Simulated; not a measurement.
Single points on cis-ZrF2(amdMe)2 (C₈H₁₈F₂N₄Zr).

```yaml
crystal:
  periodic: [false, false, false]
  atoms:
    - {symbol: Zr, position_ang: [0.987073, -0.064528, 1.197298]}
    - {symbol: F, position_ang: [0.790782, -0.796713, 2.991410]}
    - {symbol: F, position_ang: [2.809425, 0.605918, 1.296740]}
    - {symbol: N, position_ang: [-1.216074, 0.453492, 1.098535]}
    - {symbol: C, position_ang: [-2.523127, -0.098208, 1.342246]}
    - {symbol: C, position_ang: [-0.998493, 1.748814, 0.837549]}
    - {symbol: C, position_ang: [-2.107791, 2.751227, 0.648058]}
    - {symbol: N, position_ang: [0.310586, 2.038668, 0.786292]}
    - {symbol: C, position_ang: [0.854677, 3.321041, 0.419456]}
    - {symbol: H, position_ang: [-3.003281, 0.308943, 2.264563]}
    - {symbol: H, position_ang: [-2.439967, -1.194882, 1.476300]}
    - {symbol: H, position_ang: [-3.234025, 0.076765, 0.499228]}
    - {symbol: H, position_ang: [-2.591396, 2.966527, 1.625097]}
    - {symbol: H, position_ang: [-2.895937, 2.342535, -0.016154]}
    - {symbol: H, position_ang: [-1.740978, 3.704165, 0.226333]}
    - {symbol: H, position_ang: [1.957836, 3.276463, 0.505289]}
    - {symbol: H, position_ang: [0.507204, 4.148474, 1.081089]}
    - {symbol: H, position_ang: [0.616770, 3.615332, -0.631256]}
    - {symbol: N, position_ang: [0.915969, -2.120983, 0.357039]}
    - {symbol: C, position_ang: [0.827554, -3.488307, 0.805103]}
    - {symbol: C, position_ang: [0.923290, -1.741831, -0.936068]}
    - {symbol: C, position_ang: [0.902132, -2.702357, -2.095847]}
    - {symbol: N, position_ang: [0.977788, -0.415907, -1.061811]}
    - {symbol: C, position_ang: [1.042226, 0.273591, -2.322838]}
    - {symbol: H, position_ang: [-0.108972, -3.996615, 0.472885]}
    - {symbol: H, position_ang: [0.830900, -3.502340, 1.912218]}
    - {symbol: H, position_ang: [1.684283, -4.114624, 0.462655]}
    - {symbol: H, position_ang: [0.356798, -2.275530, -2.959262]}
    - {symbol: H, position_ang: [0.442559, -3.669088, -1.819435]}
    - {symbol: H, position_ang: [1.941202, -2.906573, -2.431297]}
    - {symbol: H, position_ang: [0.981100, 1.365107, -2.144481]}
    - {symbol: H, position_ang: [0.205655, 0.006852, -3.012566]}
    - {symbol: H, position_ang: [1.994234, 0.084552, -2.874377]}
basis:
  gaussian: {orbitals: def2-SVP, initial_orbitals: start.molden}
hamiltonian: {xc: pbe, dispersion: d4}
scf: {omitted_lower_state_checks: [starts]}
output: {orbitals: {seedname: orbitals}}
```

The file start.molden holds the orbitals of an earlier run on this structure, at another level or in another basis.

```sh
$ dft run in.yaml --threads 2 --pin off --events-out ev --progress --plain --max-ram 22528MiB --backend cuda --devices 0, --max-vram 18GiB
```

Shortened log:

```
Functional definition: PBE
3570 factors; their error is unknown
mean field evaluation 1: about -21233.1612 eV, gradient 1.5e1 eV
mean field evaluation 2: about -21233.8227 eV, gradient 4.7e-1 eV
mean field evaluation 4: about -21233.6381 eV, gradient 1.7e-3 eV
mean field -21233.63806109 eV, -780.3218060682 hartree, gradient 2.5e-5 eV, S^2 0.000000; 0 other end points of the search recorded, 0 dependent functions left out
reference -21233.63814539 eV, -780.3218091664 hartree; 62, 62 occupied and 255, 255 virtual orbitals, 3570 factors
Total energy: -21234.60737576 eV, -780.3574277252 hartree
Checks for a lower state left out: starts
```

Hardware: 2 threads of AMD EPYC 7R13 on a shared host and a share (18 GiB) of an NVIDIA H100 80GB HBM3. Wall time 2.8 s.

First input, but with `hamiltonian: {xc: pbe0, dispersion: d4}` (abridged; 3.1 s):

```
Functional definition: PBE0
mean field -21234.37466179 eV, -780.3488756445 hartree, gradient 1.2e-5 eV, S^2 0.000000
Total energy: -21235.21987039 eV, -780.3799364877 hartree
Checks for a lower state left out: starts
```

As the first input, with `gaussian: {orbitals: def2-TZVP, initial_orbitals: start.molden}`, `hamiltonian: {xc: pbe}`, `correlation: {method: rpa}` and without the key `output` (abridged; 8.6 s):

```
Functional definition: PBE
mean field -21256.09709387 eV, -781.1471602997 hartree, gradient 8.4e-6 eV, S^2 0.000000
14 core orbitals not correlated: weight in the atoms' cores, before any rotation towards them, 1.000 or more for the frozen orbitals, at most 0.000 for the correlated occupied ones
Total energy: -21269.86977667 eV, -781.6532970571 hartree
Checks for a lower state left out: starts
```

As the first input, with `gaussian: {orbitals: def2-TZVP, fitting: {mean_field: def2-universal-jkfit}, initial_orbitals: start.molden}` (abridged; 3.2 s):

```
Functional definition: PBE
mean field -21256.10714079 eV, -781.1475295172 hartree, gradient 2.0e-5 eV, S^2 0.000000
Total energy: -21257.07646532 eV, -781.1831515367 hartree
Checks for a lower state left out: starts
```

First input, but with `gaussian: {orbitals: STO-3G}`, `hamiltonian: {xc: hf}` (abridged; 2.4 s):

```
Functional definition: HF
mean field -114951.48633539 eV, -4224.3892059097 hartree, gradient 2.0e-5 eV, S^2 0.000000
Total energy: -114951.48633539 eV, -4224.3892059097 hartree
Checks for a lower state left out: starts
```

Geometry: PBE-D4/def2-SVP.

In the def2 sets Zr takes a core potential, while STO-3G treats all electrons; there is no spin–orbit coupling. Correlated methods freeze 14 core orbitals; core or outer-core shells of Zr are correlated, in sets that lack core-valence functions. Single mean-field runs in def2-TZVP are fitted with def2-universal-jkfit.
